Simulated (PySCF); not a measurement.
CH₂F₂, charge +1, doublet, at a GFN2-xTB geometry (a state made from the parent by changing its charge; the spin is typed, not shown lowest); MP2/STO-3G (PySCF).

Starting point, a job that works:

The PySCF input:
```python
from pyscf import gto, scf, mp

mol = gto.M(
    atom='''
F    -1.07551627   -0.28900724   -0.02479725
C    -0.00385664    0.44566374    0.05107919
F     1.08034257   -0.26870898   -0.03912469
H    -0.00338754    1.07247148    1.00968852
H    -0.01690937    1.27299208   -0.74086619
''',
    basis='sto-3g',
    charge=1,
    spin=1,
    verbose=5,
)

mf = scf.UHF(mol)
mf.kernel()

pt = mp.MP2(mf)
pt.kernel()
print('E(MP2) = %.10f' % pt.e_tot)
```

It converges to -234.35752 Eh.

Edit:
```diff
     atom='''
+F    -1.07551627   -0.28900724   -0.02479725
```

### Question
What does the program do after this edit?

### Answer
The line of atom 1 was pasted twice. The program stops before any SCF cycle: `RuntimeError: Electron number 34 and spin 1 are not consistent`.

Edit:
```diff
     atom='''
-F    -1.07551627   -0.28900724   -0.02479725
+F    -1.07551627   -0.28900724
```

### Question
What happens when this is run?

### Answer
The z coordinate of atom 1 was lost. The program stops before any SCF cycle: `ValueError: Zmatrix format error at L1 C    -0.00385664    0.44566374    0.05107919`.

Edit:
```diff
 mf = scf.UHF(mol)
+mf.max_cycle = 2
 mf.kernel()
```

### Question
Predict the outcome of the edited job.

### Answer
The correlated step ran on an unconverged SCF. The run doesn't converge: `SCF not converged.`.

Edit:
```diff
     charge=1,
-    spin=1,
+    spin=2,
 )
```

### Question
What does the program do after this edit?

### Answer
spin was given the multiplicity 2S+1, but PySCF reads 2S. The program stops before any SCF cycle: `RuntimeError: Electron number 25 and spin 2 are not consistent`.
